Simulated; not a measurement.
Mt, configuration [Rn] 5f14 6d7 7s2 (a chosen configuration; the ground configuration is not known).

All-electron calculation, Dirac Kohn-Sham, SOGGA, spin-unpolarised, spherical densities, point nucleus; open shells fill j = l - 1/2 first. Program: a radial shooting solver on a logarithmic mesh with Libxc functionals.

Energy parts (Ry):
| part | energy |
|---|---|
| total | -88113.6124 |
| kinetic | 124431.6565 |
| electron-nucleus | -242918.0416 |
| Hartree | 31685.0572 |
| exchange-correlation | -1312.2845 |

Orbitals (lengths in bohr, moments of r in powers of bohr; <r^-3> diverges for s and p1/2):
orbital  occ.  eigenvalue (Ry)   <1/r>  <r^-3>
1s1/2       2        -13147.37   178.1       -
2s1/2       2        -2635.944   47.13       -
2p1/2       2        -2551.063   46.76       -
2p3/2       4        -1865.135   27.82   66640
3s1/2       2        -699.8242   16.53       -
3p1/2       2        -662.1667   16.34       -
3p3/2       4        -497.2750   11.29   17870
3d3/2       4        -443.6005   11.20    3232
3d5/2       6        -414.6054   10.41    2203
4s1/2       2        -196.2318   7.019       -
4p1/2       2        -178.6619   6.874       -
4p3/2       4        -132.2081   5.155    5165
4d3/2       4        -106.3405   4.988   909.1
4d5/2       6        -98.66386   4.709   598.0
4f5/2       6        -64.64300   4.491   161.1
4f7/2       8        -62.41130   4.387   146.7
5s1/2       2        -49.10235   3.222       -
5p1/2       2        -41.52739   3.096       -
5p3/2       4        -28.53052   2.429    1436
5d3/2       4        -17.92050   2.221   225.3
5d5/2       6        -16.06414   2.105   144.9
5f5/2       6         -3.76347   1.699   27.08
5f7/2       8         -3.40276   1.654   24.10
6s1/2       2         -8.20085   1.397       -
6p1/2       2         -5.64318   1.272       -
6p3/2       4         -3.17397  0.9827   251.4
6d3/2       4         -0.51033  0.6869   20.74
6d5/2       3         -0.35049  0.6253   11.80
7s1/2       2         -0.59057  0.4759       -
7p1/2       0         -0.17193  0.3501       -

The highest occupied level is 6d5/2 at -4.769 eV. The density falls to 0.001 e/bohr^3 at r = 4.53 bohr.

Run time: the run behind this took 0.31 s of wall time on one thread (processor not recorded).
